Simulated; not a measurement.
`CC(O)C(=O)OC(C(F)(F)F)C(F)(F)F`, relaxed with RKS PBE0-D4/def2-TZVP from a PBE-D4/def2-SVP geometry. The force threshold is 0.005 eV/Å; the program also tests the step.

Charge 0, multiplicity 1.

Start:

```xyz
21

C    -1.660    1.955    0.916
C    -2.074    0.834   -0.047
O    -3.357    0.351    0.250
C    -1.080   -0.317   -0.012
O    -1.385   -1.464    0.248
O     0.189    0.090   -0.307
C     1.202   -0.906   -0.264
C     2.188   -0.515    0.848
F     1.523   -0.459    2.021
F     3.167   -1.434    0.955
F     2.750    0.686    0.628
C     1.813   -1.026   -1.669
F     0.831   -1.303   -2.551
F     2.713   -2.028   -1.704
F     2.421    0.107   -2.059
H    -0.672    2.373    0.644
H    -2.419    2.759    0.876
H    -1.618    1.568    1.954
H    -2.032    1.235   -1.093
H    -3.256   -0.619    0.367
H     0.756   -1.888    0.000
```

Q: How much energy does the relaxation release, and in how many steps? (Best estimate.)

A: The calculation gave: 10.51 kJ/mol, in 15 steps, 1 of them rejected.

Q: Which bonds change most? (Estimate.)

A: Computed: C2–H19 from 1.121 to 1.100 Å; C4–O5 from 1.215 to 1.198 Å; C7–H21 from 1.110 to 1.093 Å; C1–H16 from 1.107 to 1.091 Å.

Q: Give the relaxed structure. (Best estimate.)

A: The calculation gave: 
```xyz
21

C    -1.660    1.933    0.928
C    -2.038    0.838   -0.059
O    -3.331    0.368    0.184
C    -1.064   -0.311    0.006
O    -1.362   -1.432    0.307
O     0.189    0.077   -0.318
C     1.191   -0.906   -0.268
C     2.177   -0.517    0.835
F     1.516   -0.433    1.991
F     3.128   -1.437    0.966
F     2.756    0.658    0.610
C     1.800   -1.023   -1.666
F     0.839   -1.369   -2.525
F     2.740   -1.964   -1.694
F     2.333    0.117   -2.088
H    -0.682    2.356    0.694
H    -2.409    2.723    0.873
H    -1.649    1.539    1.946
H    -1.976    1.241   -1.080
H    -3.265   -0.579    0.364
H     0.766   -1.878   -0.007
```

Wall times of runs on this molecule (21 atoms): PBE0-D4/def2-SVP single point, 1.4 s; PBE0-D4/def2-TZVP relaxation, 23 s. They ran on one NVIDIA H100 GPU, with 11 threads (processor not recorded). The program was a development build.
